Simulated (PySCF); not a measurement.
Computed structure and properties of Nd(HCOO)3

System: Nd(HCOO)3 (singlet in the valence; each metal's 4f electrons, 3 of them, lie in its core potential, out of spins and levels); start: displaced along the imaginary mode (D3). Method: PySCF 2.14.0, RKS PBE0, Nd lcecp-1-SVP with ECP49, O def2-SVP, C def2-SVP, H def2-SVP; non-relativistic Hamiltonian with scalar-relativistic core potentials where named; density fitting; no spin-orbit coupling.

Input of the relaxation:

```python
mol = gto.M(atom='''
Nd     0.00000    -0.00000     0.00000
O      2.13147    -0.25000     1.09997
O      2.13147     0.25000    -1.09997
C      2.74589     0.00001    -0.00000
H      3.85664     0.00001    -0.00000
O     -0.84923     1.97091     1.09997
O     -1.28225     1.72091    -1.09997
C     -1.37295     2.37800    -0.00000
H     -1.92833     3.33994    -0.00000
O     -1.28224    -1.72091     1.09997
O     -0.84923    -1.97091    -1.09997
C     -1.37294    -2.37801     0.00000
H     -1.92831    -3.33995     0.00000''',
    basis={'Nd': 'lcecp-1-SVP', 'O': 'def2-SVP', 'C': 'def2-SVP', 'H': 'def2-SVP'},
    ecp={'Nd': 'lcecp-1-SVP'},
    charge=0, spin=0)
mf = dft.RKS(mol, xc='PBE0')
mf.grids.atom_grid = (50, 194)  # f atoms: unpruned, at least (60, 302)
mf = mf.density_fit()  # fitting sets: Nd AutoAux, O def2-universal-JKFIT, C def2-universal-JKFIT, H def2-universal-JKFIT
mf.conv_tol = 1e-08; mf.max_cycle = 55
mf.kernel(dm0)  # dm0: converged density of the start geometry
# quasi-Newton relaxation in Cartesian coordinates to a largest gradient under 0.00045 Eh/bohr, steps kept in the point group
```

Run from Python with OMP_NUM_THREADS=4; the lines above give its settings. Where DIIS fails, smearing, a level shift and second-order steps follow.
It took 5.1 min on 4 threads of Intel(R) Xeon(R) Processor @ 2.50GHz (Skylake/Cascade Lake), with other jobs on the host, from the converged density of the start.

Course of the relaxation:

```tsv
step	energy above end (eV)	largest force component within the symmetry (eV/Å)
0	0.1563	1.695
1	0.0356	0.828
2	0.0063	0.064
3	0.0055	0.026
4	0.0040	0.062
5	0.0022	0.053
6	0.0010	0.051
7	0.0005	0.018
8	0.0000	0.017
9	0.0000	0.004
```

Relaxed geometry (D3):

```xyz
13

Nd    0.0000    0.0000    0.0000
O     2.1313   -0.1450    1.0903
O     2.1313    0.1450   -1.0903
C     2.7458    0.0000    0.0000
H     3.8565    0.0000    0.0000
O    -0.9401    1.9183    1.0903
O    -1.1913    1.7733   -1.0903
C    -1.3729    2.3779    0.0000
H    -1.9283    3.3399    0.0000
O    -1.1913   -1.7733    1.0903
O    -0.9401   -1.9183   -1.0903
C    -1.3729   -2.3779    0.0000
H    -1.9283   -3.3399    0.0000
```

```tsv
contact	Å
Nd1–O2 (HCOO)	2.398
Nd1–O7 (HCOO)	2.398
Nd1–O11 (HCOO)	2.398
```

On the finer grid (75, 302):

The HOMO is -8.88 eV and the LUMO is -0.91 eV. The dipole about the centre of mass is 0.00 D. The set of Mulliken populations of Nd1 outside the core potential is s 2.26, p 6.32, d 1.11, f 0.08. The D3(BJ) dispersion energy (not in the energies) is -0.258 eV.

| atom | Mulliken (e) | Löwdin (e) | spin (e) |
| --- | --- | --- | --- |
| Nd1 | 1.23 | 0.75 | 0.00 |
| O2 | -0.42 | -0.22 | 0.00 |
| O3 | -0.42 | -0.22 | 0.00 |
| C4 | 0.36 | 0.16 | 0.00 |
| H5 | 0.06 | 0.03 | 0.00 |
| O6 | -0.42 | -0.22 | 0.00 |
| O7 | -0.42 | -0.22 | 0.00 |
| C8 | 0.36 | 0.16 | 0.00 |
| H9 | 0.06 | 0.03 | 0.00 |
| O10 | -0.42 | -0.22 | 0.00 |
| O11 | -0.42 | -0.22 | 0.00 |
| C12 | 0.36 | 0.16 | 0.00 |
| H13 | 0.06 | 0.03 | 0.00 |

The 4f levels lie in the core potential and are missing. Their spin isn't counted.

On the grid (50, 194), as all that follows. Harmonic modes: a minimum within the noise of the softest modes; lowest 49 cm⁻¹ (negative: unstable), highest 3069 cm⁻¹, zero-point energy 1.932 eV.

Taking off one HCOO (charge -1, singlet; the rest: singlet) in vacuum, both parts rigid, costs 9.26 eV; the small basis without counterpoise inflates it. Most of it is the attraction of opposite charges; other ways to part are cheaper, and one spin state was tried for the rest.

Rigid scan of HCOO along the line from its metal, all other atoms held (where the atom bridges, its other bond changes as well):

| distance to the donors' midpoint (Å) | energy (eV) |
| --- | --- |
| 1.83 | 0.806 |
| 1.93 | 0.317 |
| 2.03 | 0.070 |
| 2.13 | 0.000 |
| 2.23 | 0.056 |
| 2.33 | 0.201 |
| 2.53 | 0.648 |
| 2.83 | 1.474 |
| 3.23 | 2.545 |
| 3.73 | 3.637 |

One start shape was tried, so this needn't be the lowest isomer.

An lcecp potential fixes the number of 4f electrons, so in runs with it no electron can move into or out of that shell.
